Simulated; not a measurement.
Abridged output of a molecular run:

```
Functional definition: HF
1209 factors; integrals over basis functions are off by at most 1.5e-3 eV
mean field evaluation 1: about -23381.8241 eV, gradient 3.9e1 eV
mean field evaluation 2: about -23381.9234 eV, gradient 3.8e1 eV
mean field evaluation 4: about -23385.9314 eV, gradient 3.7e0 eV
mean field evaluation 8: about -23385.9998 eV, gradient 6.8e-4 eV
mean field -23385.99978269 eV, -859.4196404140 hartree, gradient 7.2e-6 eV, S^2 0.000000; 0 other end points of the search recorded, 0 dependent functions left out
14 core orbitals not correlated: weight in the atoms' cores, before any rotation towards them, 1.000 or more for the frozen orbitals, at most 0.000 for the correlated occupied ones
reference -23385.99978269 eV, -859.4196404140 hartree; 16, 16 occupied and 92, 92 virtual orbitals, 1209 factors
second order -19.14157574 eV of doubles, -0.00000000 eV of singles
cycle   1  -20.20533124 eV  change    -1.1e0 eV  update   1.1e-1
cycle   2  -20.77891825 eV  change   -5.7e-1 eV  update   3.4e-2
cycle   3  -20.90357600 eV  change   -1.2e-1 eV  update   1.8e-2
cycle   4  -20.89980961 eV  change    3.8e-3 eV  update   5.2e-3
cycle   5  -20.89966954 eV  change    1.4e-4 eV  update   2.5e-3
cycle   6  -20.89969158 eV  change   -2.2e-5 eV  update   8.4e-4
cycle   7  -20.89942521 eV  change    2.7e-4 eV  update   3.9e-4
cycle   8  -20.89942900 eV  change   -3.8e-6 eV  update   1.6e-4
cycle   9  -20.89944405 eV  change   -1.5e-5 eV  update   7.2e-5
cycle  10  -20.89941666 eV  change    2.7e-5 eV  update   3.8e-5
perturbative correction -0.64997448 eV, -0.0238861218 hartree
Total energy: -23407.54917384 eV, -860.2115659320 hartree
```

Its atoms:

Z-matrix (Å, degrees):
```
B
Al 1 2.127
H 1 1.199 2 122.8
H 1 1.200 2 122.8 3 -179.1
N 2 1.765 1 123.9 3 -86.1
C 2 1.962 1 121.1 3 93.9
H 5 1.006 2 126.8 1 0.4
H 5 1.008 2 122.8 1 -179.6
C 6 1.330 2 125.0 1 1.6
Cl 6 1.754 2 116.9 1 -178.5
H 9 1.086 6 119.4 2 -0.1
H 9 1.086 6 123.5 2 179.9
```

Which basis set was used?
A. def2-SVP
B. cc-pV(Q+d)Z
C. def2-TZVPP
D. def2-SVPD

A. It gives 122 functions.

Write the keys of the input that set method, charge and spin (a neutral closed shell needs none for the last two).


```yaml
correlation: {method: ccsd_t}
```

Wall-clock times of runs on this molecule (12 atoms): CCSD(T)/def2-SVP single point, 5.5 s; CCSD(T)/def2-TZVPP single point, 4.8 min. They ran on 4 threads of Arm Neoverse V2 (where recorded). Some hosts were shared with other jobs. The program was a development build.
